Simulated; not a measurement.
Results of a calculation; reference values are marked as such.
Species: Lr2.5+. Configuration: [Hg] 5f14 7s(up 0.5, down 0.5) 6p(up 2.75, down 2.75) (fractional occupations, a model configuration).

Code: a radial shooting solver on a logarithmic mesh with Libxc functionals. Model: scalar-relativistic Kohn-Sham, PBE, spin-polarised, spherical densities, finite nucleus; Fermi nuclear charge, rms radius 5.95 fm (estimated from 0.836 A^(1/3) + 0.57 fm).

Energy parts (eV):
total: -1020165.38
kinetic: 1268120.96
electron-nucleus: -2643372.22
Hartree: 370904.27
exchange-correlation: -15818.39

Orbitals (lengths in bohr, moments of r in powers of bohr; r(max) is where P^2 peaks):
| orbital | occ. | eigenvalue (eV) | r(max) |
|---|---|---|---|
| 1s | 2 | -153771.7 | 0.006493 |
| 2s | 2 | -30107.42 | 0.04015 |
| 2p | 6 | -23853.68 | 0.03566 |
| 3s | 2 | -7882.693 | 0.1147 |
| 3p | 6 | -6189.392 | 0.1206 |
| 3d | 10 | -4971.072 | 0.09921 |
| 4s | 2 | -2151.590 | 0.2543 |
| 4p | 6 | -1601.263 | 0.2777 |
| 4d | 10 | -1136.852 | 0.2801 |
| 4f | 14 | -676.3800 | 0.2385 |
| 5s | 2 | -521.0426 | 0.5143 |
| 5p | 6 | -343.0012 | 0.5789 |
| 5d | 10 | -181.7152 | 0.6430 |
| 6s | 2 | -94.1626 | 1.070 |
| 6p | 5.5 | -52.7841 | 1.309 |
| 5f | 14 | -35.2809 | 0.7622 |
| 7s | 1 | -22.7483 | 2.586 |

The highest occupied level is 7s at -22.748 eV. The density falls to 0.001 e/bohr^3 at r = 3.93 bohr. The electron density at the nucleus is 1.782e+07 e/bohr^3 (large components only). Summed over all electrons, <r^2> = 54.08 bohr^2, which gives a Langevin (diamagnetic) susceptibility term of -42.8 x 10^-6 cm^3/mol.

Run time: the run behind this took 0.3 s on one thread (processor not recorded).
